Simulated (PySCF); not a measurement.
Order these species by their calculated properties.

All species are isolated and taken at one optimised geometry, non-relativistic unless stated; the electronic structure was computed with PySCF and density fitting.

Dipoles, sizes and rotational constants follow the conformer. The torsions of the flexible species, by atom-mapped SMILES:
- `[CH3:1][S:2][Si@@H:3]1[SiH2:4][C:5]([F:6])=[C:7]1[CH3:8]`: C1–S2–Si3–Si4 39°
- `[CH3:1][n:2]1[cH:3][cH:4][cH:5][c:6]1[O:7][SiH3:8]`: C5–C6–O7–Si8 -1°

The conformers of `C=C1CN[SiH2]C(=O)C1`, `C[C@]1(C#N)CC[SiH2]O1`, `C=C[C@@H]1CC(=O)[SiH2]N1` and `C[Si@@H]1CC[C@@H](C#N)O1` aren't listed.

Task: Rank by HOMO energy, lowest first (wB97X-D/def2-SVPD at GFN2-xTB geometries).
A. `C[C@@]1(CC[SiH2]O1)C#N`
B. `CS[Si@@H]1[SiH2]C(F)=C1C`
C. `Cn1cccc1O[SiH3]`
D. `C=C1CN[SiH2]C(=O)C1`

Result: A (-10.55 eV), B (-8.56 eV), D (-8.44 eV), C (-7.39 eV).

Task: Rank by HOMO–LUMO gap, lowest first (wB97X-D/def2-SVPD at GFN2-xTB geometries).
A. `CS[Si@@H]1[SiH2]C(F)=C1C`
B. `C(=C)[C@H]1N[SiH2]C(C1)=O`
C. `C[C@]1(C#N)CC[SiH2]O1`
D. `C=C1CN[SiH2]C(=O)C1`

Result: D (9.01 eV), B (9.15 eV), A (9.80 eV), C (12.24 eV).

Task: Give the two extremes of that set in kcal/mol.

Result: `C=C1CN[SiH2]C(=O)C1`: 208 kcal/mol; `C[C@]1(C#N)CC[SiH2]O1`: 282 kcal/mol.

Task: Rank by lowest singlet excitation, lowest first (TDDFT wB97X-D/def2-SVPD at GFN2-xTB geometries).
A. `C=C1CN[SiH2]C(=O)C1`
B. `C[C@]1(C#N)CC[SiH2]O1`
C. `C[Si@@H]1CC[C@@H](C#N)O1`
D. `c1n(c(O[SiH3])cc1)C`

Result: A (3.45 eV), D (5.39 eV), B (7.50 eV), C (7.61 eV).

Task: By how much do the two ends of that ranking differ?

Result: By 4.16 eV, between `C[Si@@H]1CC[C@@H](C#N)O1` and `C=C1CN[SiH2]C(=O)C1`.

Task: Rank by static isotropic polarisability, lowest first (wB97X-D/def2-SVPD at GFN2-xTB geometries).
A. `C[C@]1(C#N)CC[SiH2]O1`
B. `CS[Si@@H]1[SiH2]C(F)=C1C`
C. `C=C[C@@H]1CC(=O)[SiH2]N1`
D. `C=C1CN[SiH2]C(=O)C1`

Result: A (85.3 au), C (90.3 au), D (91.8 au), B (121.6 au).

Task: By how much do the two ends of that ranking differ?

Result: By 36.3 au, between `CS[Si@@H]1[SiH2]C(F)=C1C` and `C[C@]1(C#N)CC[SiH2]O1`.

Cost: 6 timed runs behind this (TDDFT wB97X-D/def2-SVPD; inputs of 17 atoms) needed 89 s to 2.2 min of wall time each (median 1.9 min), on one thread of Arm Neoverse N1 or Arm Neoverse V2. The hosts were shared with other jobs, which can slow a run.
